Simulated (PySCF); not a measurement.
Species: C8H8OS.
Structure used (GFN2-xTB), in Å, numbered top down from 1:
```
atom  x, y, z in Å
O1     1.6268   -2.3582    0.8938
S2     1.4498   -1.7241   -0.4151
C3     2.3499   -0.0964   -0.3656
C4     1.5083    0.8529    0.4739
C5     0.0781    0.5013    0.1987
C6    -1.0250    1.3125    0.4044
C7    -2.2901    0.8269    0.1115
C8    -2.4601   -0.4597   -0.3747
C9    -1.3602   -1.2805   -0.5753
C10   -0.1055   -0.7842   -0.2902
H11    2.4108    0.2310   -1.4024
H12    3.3474   -0.2621    0.0329
H13    1.7227    1.8985    0.2452
H14    1.7151    0.6885    1.5358
H15   -0.8975    2.3136    0.7899
H16   -3.1517    1.4589    0.2673
H17   -3.4511   -0.8248   -0.5979
H18   -1.4767   -2.2879   -0.9441
```

Method: PBE0/pcSseg-1 in PySCF (dipole) on a GFN2-xTB geometry, gas phase.

Take the most abundant isotopes and a rigid rotor. The values belong to one conformer with, in the numbering `[O:1]=[S@@:2]1[CH2:3][CH2:4][c:5]2[cH:6][cH:7][cH:8][cH:9][c:10]21`, O1–S2–C3–C4 -75°, S2–C3–C4–C5 -35°, C3–C4–C5–C6 -159°, O1–S2–C10–C9 -89°.

What are A, B and C (GHz)?

Ia = 216.92, Ib = 499.93, Ic = 650.41 u·Å²; 505379 MHz·u·Å²/I gives 2330, 1011 and 777.0 MHz, that is A = 2.3298, B = 1.0109, C = 0.7770 GHz.

What kind of rotor is it?

An asymmetric top. Ray's parameter κ = (2B − A − C)/(A − C) = -0.699; −1 is the prolate and +1 the oblate limit.

Is it planar, by Δ = Ic − Ia − Ib?

Not planar: Δ = Ic − Ia − Ib = -66.43 u·Å². For a rigid frame Δ = −2 Σ m c², so Σ m c² = 33.22 u·Å² lies off the ab plane: 4.99 from hydrogen and 28.23 from heavier atoms. The atom farthest from that plane is 1.67 Å away.

Give the other two planar moments, Paa and Pbb, and the rms extents of the mass along the axes.

Paa = Σ m a² = (Ib + Ic − Ia)/2 = 466.71 and Pbb = Σ m b² = (Ia + Ic − Ib)/2 = 183.70 u·Å². With the mass M = 152.03 u, the rms extents √(P/M) along a, b and c are 1.75, 1.10, 0.47 Å.

Predict some low-J microwave lines.

The dipole components are |μa| = 2.41 D, |μb| = 2.33 D, |μc| = 2.30 D. Intensities carry the squares of the components, which stand as 1.00 : 0.94 : 0.91 (a : b : c). Some lines, for components of 0.1 D or more:

```json
{"type": "c", "branch": "Q", "J(Ka,Kc)": "3(1,3) ← 3(0,3)", "MHz": "857", "lower level (cm⁻¹)": "0.353"}
{"type": "c", "branch": "Q", "J(Ka,Kc)": "1(1,1) ← 1(0,1)", "MHz": "1319", "lower level (cm⁻¹)": "0.060"}
{"type": "b", "branch": "R", "J(Ka,Kc)": "3(1,2) ← 2(2,1)", "MHz": "1739", "lower level (cm⁻¹)": "0.370"}
{"type": "a", "branch": "R", "J(Ka,Kc)": "1(0,1) ← 0(0,0)", "MHz": "1788", "lower level (cm⁻¹)": "0.000"}
{"type": "b", "branch": "Q", "J(Ka,Kc)": "2(1,1) ← 2(0,2)", "MHz": "1815", "lower level (cm⁻¹)": "0.178"}
{"type": "a", "branch": "R", "J(Ka,Kc)": "2(0,2) ← 1(0,1)", "MHz": "3547", "lower level (cm⁻¹)": "0.060"}
{"type": "b", "branch": "Q", "J(Ka,Kc)": "3(2,2) ← 3(1,3)", "MHz": "5026", "lower level (cm⁻¹)": "0.382"}
{"type": "a", "branch": "R", "J(Ka,Kc)": "3(0,3) ← 2(0,2)", "MHz": "5253", "lower level (cm⁻¹)": "0.178"}
{"type": "a", "branch": "R", "J(Ka,Kc)": "3(1,2) ← 2(1,1)", "MHz": "5696", "lower level (cm⁻¹)": "0.239"}
{"type": "b", "branch": "R", "J(Ka,Kc)": "2(2,1) ← 1(1,0)", "MHz": "7766", "lower level (cm⁻¹)": "0.111"}
{"type": "c", "branch": "R", "J(Ka,Kc)": "2(2,1) ← 1(1,1)", "MHz": "8000", "lower level (cm⁻¹)": "0.104"}
```

Estimate the classical rotational partition function at 50 K, 200 K and 500 K.

Point group C1, symmetry number σ = 1; q = (√π/σ)·√((kT/h)³/(ABC)), k/h = 20836.6 MHz/K: 44100 at 50 K, 352000 at 200 K, 1390000 at 500 K.

Whether it is a minimum is left open (no frequencies). No vibrational averaging or centrifugal distortion is included, and the geometry carries the error of its method.

The PBE0/pcSseg-1 NMR shielding run behind this (18 atoms in its input) needed 44 s (wall time) on one thread (processor not recorded).
